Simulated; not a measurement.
Consider the formal exchange of groups at a Zn–Al bond: `[OH][Al]([F])[ZnH]` + `C/N=C/O` → `O/C=[N]/[ZnH]` + `[CH3][Al]([OH])[F]`.

Isolated molecules relaxed with PBE0-D4/def2-TZVP; ΔE leaves out vibrations. CBS: MP2 limit from def2 TZ/QZ plus the TZ coupled-cluster correction, frozen cores. Double bonds are as drawn, so ΔE can hold a change between cis and trans. Functionals use def2-TZVPP. Scalar relativity is left out up to krypton. Each species was taken in one conformer, which may not be the lowest.

| level | ΔE (kJ/mol) | difference from CCSD(T)/CBS |
| --- | --- | --- |
| BLYP-D4 | -63.6 | 4.0 |
| r2SCAN0-D4 | -67.3 | 0.3 |
| PBE0 | -53.9 | 13.7 |
| CCSD/def2-SVP | -54.2 | 13.4 |
| CCSD(T)/def2-SVP | -54.2 | 13.4 |
| MP2/def2-TZVPP | -82.4 | -14.8 |
| CCSD(T)/def2-TZVPP | -67.2 | 0.4 |
| HF/def2-QZVPP | -52.5 | 15.1 |
| SCS-MP2/def2-QZVPP | -74.3 | -6.7 |
| CCSD/CBS(def2) | -65.2 | 2.4 |
| CCSD(T)/CBS | -67.6 | 0 |

Largest T1 diagnostic among the species: 0.017.

At CCSD(T), def2-SVP lies +13.4 kJ/mol from the extrapolated value and def2-TZVPP +0.4 kJ/mol. From r2SCAN to r2SCAN0 (25 % exact exchange), in def2-TZVPP and without D4, ΔE moves by +5.0 kJ/mol.

CCSD(T)/CBS has its own doubt, a few kJ/mol, so smaller differences from it don't rank the levels.

Wall times of runs on species here (6 to 9 atoms): BLYP-D4/def2-TZVPP single point (4 runs), 1 to 2.7 s each; PBE0-D4/def2-TZVP vibrational analysis (4 runs), 50 s to 1.8 min each. They ran on 2 threads of Arm Neoverse V1 or Intel Xeon 6975P-C (where recorded). Some hosts were shared, and the program was a development build.
